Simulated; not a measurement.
Values are calculated unless marked as measured or tabulated.
Polarisability of the californium ion Cf2+, [Rn] 5f10, at imaginary frequency. Code: a radial shooting solver on a logarithmic mesh with Libxc functionals. Model: non-relativistic Kohn-Sham, LDA (Slater exchange, VWN5 correlation), spin-unpolarised, spherical densities, point nucleus; relativity is left out, which matters for an element this heavy. Response by self-consistent Sternheimer equations with the Hartree and adiabatic LDA kernel.

w (hartree)  alpha1(iw) (bohr^3)
0.00266                    9.462
0.0143                     9.459
0.0360                     9.446
0.0697                     9.404
0.118                      9.298
0.186                      9.074
0.280                      8.656
0.413                      7.953
0.605                      6.891
0.892                      5.481
1.35                       3.893
2.12                       2.413
3.59                       1.258
6.94                      0.4923
17.5                      0.1129

Static values: alpha1 = 9.462 bohr^3 (1.402 angstrom^3; uncoupled 19.94). C6 = 75.51, triple-dipole C9 = 497.1 atomic units. One-pole (London) frequency 4 C6 / (3 alpha1^2) = 1.125 hartree, against 0.922 for minus the highest occupied eigenvalue. The dipole shielding factor is 0.980, as the force sum rule N/Z = 0.980 demands.

Cost: the run behind this needed 2 s on one thread (processor not recorded).
